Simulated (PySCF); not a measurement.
**Working with the constants of InAt⁺**

UHF-CCSD(T) constants of InAt⁺, ²Π (doublet), unpaired electrons π ↑ (In cc-pVDZ-PP with ECP28, At cc-pVDZ-PP with ECP60; scalar-relativistic core potentials (PySCF 2.14); masses 114.9039 and 209.9871 u):

```
ωe   : 64.9 cm⁻¹
ωexe : 0.334 cm⁻¹
Be   : 0.018602 cm⁻¹
αe   : 0.000104 cm⁻¹
```

**Question.** What force constant and bond length do these constants imply?

**Answer.** Reduced mass μred = 74.266 u; k = 5.8918×10⁻⁷·μred·ωe² (u, cm⁻¹, mdyn/Å) = 0.184 mdyn/Å; Re = √(16.8576/(μred·Be)) (u, cm⁻¹, Å) = 3.493 Å.

**Question.** Estimate the centrifugal constant D from the Kratzer relation and find the Dunham coefficient a1.

**Answer.** D = 4Be³/ωe² = 6.11e-09 cm⁻¹; a1 = −1 − αeωe/(6Be²) = -4.25.

Correlated steps freeze 8 core orbitals. Spin–orbit coupling is left out, which matters for elements this heavy, above all for dissociation energies. The state was picked by a PBE0 search and need not be the measured ground state.
